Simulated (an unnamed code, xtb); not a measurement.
**Relative energy of two structures of C2H2FLi2O**

We compare X, a doublet given by its coordinates, with Y, a doublet given by its coordinates. Both are isolated molecules in the gas phase, relaxed with B3LYP/6-31G*.

X (Å):

| atom | x (Å) | y (Å) | z (Å) |
| --- | --- | --- | --- |
| C | 1.0262 | 1.8440 | -0.8664 |
| C | 0.7443 | 0.8498 | -0.0246 |
| F | -1.4007 | -1.6374 | 1.9476 |
| Li | -0.9796 | 0.0031 | 2.0879 |
| Li | -0.7727 | -1.5316 | 0.3720 |
| O | -0.3395 | 0.2609 | 0.3781 |
| H | 2.0498 | 2.1593 | -1.0351 |
| H | 0.2344 | 2.3678 | -1.4100 |

Close contacts (Å): C1–C2 1.33, C2–O6 1.30, F3–Li4 1.70, F3–Li5 1.70, Li4–Li5 2.31, Li4–O6 1.84, Li5–O6 1.84, C1–H7 1.08, C1–H8 1.09.

Y (Å):

```
atom    x (Å)   y (Å)    z (Å)
   C   0.7574  0.4843   0.7369
   C   1.8193  0.9605   0.0031
   F  -0.9712  0.3533  -1.9229
  Li   0.6990  0.2918  -1.7290
  Li  -1.5831  0.7141  -0.3911
   O  -0.3986  0.9025   0.9831
   H   1.8568  2.0303  -0.2492
   H   2.7729  0.4428   0.0587
```

Close contacts (Å): C1–C2 1.38, C1–O6 1.25, C2–Li4 2.17, F3–Li4 1.68, F3–Li5 1.69, Li4–Li5 2.68, Li5–O6 1.82, C2–H7 1.10, C2–H8 1.09.

Question: Estimate E(Y) − E(X) at the level CCSD(T)/def2-SVP.

Answer: Calculated at CCSD(T)/def2-SVP: E(Y) − E(X) = −4.3 kcal/mol, so structure Y lies lower.

How the difference moves with the method:

```json
{"level": "B3LYP/6-31G*", "geometry": "B3LYP/6-31G*", "E(Y) − E(X) (kcal/mol)": "−7.3", "departure from the last row (kcal/mol)": "−2.9", "job, with rough time for the two": "optimisation, 1.9 min"}
{"level": "HF/def2-SVP", "geometry": "B3LYP/6-31G*", "E(Y) − E(X) (kcal/mol)": "−0.5", "departure from the last row (kcal/mol)": "+3.8", "job, with rough time for the two": "part of the CCSD(T) run"}
{"level": "MP2/def2-SVP", "geometry": "B3LYP/6-31G*", "E(Y) − E(X) (kcal/mol)": "−7.8", "departure from the last row (kcal/mol)": "−3.5", "job, with rough time for the two": "part of the CCSD(T) run"}
{"level": "CCSD(T)/def2-SVP", "geometry": "B3LYP/6-31G*", "E(Y) − E(X) (kcal/mol)": "−4.3", "departure from the last row (kcal/mol)": "", "job, with rough time for the two": "single point, 23 s"}
```

The levels shown agree on the order. The largest departure from CCSD(T)/def2-SVP is that of HF/def2-SVP, 3.8 kcal/mol. Levels run at GFN2-xTB geometries aren't shown. MP2 in a larger basis moves the difference by −0.4 kcal/mol, a step that isn't added because spin contamination makes open-shell MP2 unreliable in this search.

With harmonic frequencies from B3LYP/6-31G* (ideal gas, rigid rotor, one conformer each, 298.15 K, 1 atm): on the last row, ΔE + ΔZPE = −4.1 kcal/mol. A mode under 50 cm⁻¹ makes harmonic enthalpies and free energies unreliable, so none is given.

Open shells are spin-unrestricted, with notable spin contamination under HF/def2-SVP, MP2/def2-SVP, CCSD(T)/def2-SVP. The correlated steps freeze 4 core orbitals; the last core shell of Li is correlated, in a basis made for valence electrons. Run with the unnamed code; the last row on 2 threads of Intel(R) Xeon(R) Platinum 8375C CPU @ 2.90GHz (Ice Lake) on a shared host.
